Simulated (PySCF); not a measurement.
These are B3LYP-D3(BJ)/def2-TZVP // PBE0-D3(BJ)/def2-SVP (PySCF) values and carry that method's errors. Gas-phase values, no solvent. B3LYP has the VWN-RPA correlation part, as in Gaussian. Delta-SCF ions had no search for a lower state. 

Reference species (SMILES): `Clc1cc2cccccc-2c1` (neutral, multiplicity 1).

vertical ionisation energy (Delta-SCF): 7.55 eV
dipole moment: 2.68 D
HOMO–LUMO gap: 3.41 eV

Changed species: `Clc1ccc2cccccc1-2`.

Question: Predict the effect on the vertical ionisation energy (Delta-SCF), dipole moment and HOMO–LUMO gap.

Answer: the vertical ionisation energy (Delta-SCF) falls by 0.27 eV, to 7.28 eV; the dipole moment falls by 0.33 D, to 2.35 D; the HOMO–LUMO gap falls by 0.32 eV, to 3.09 eV.
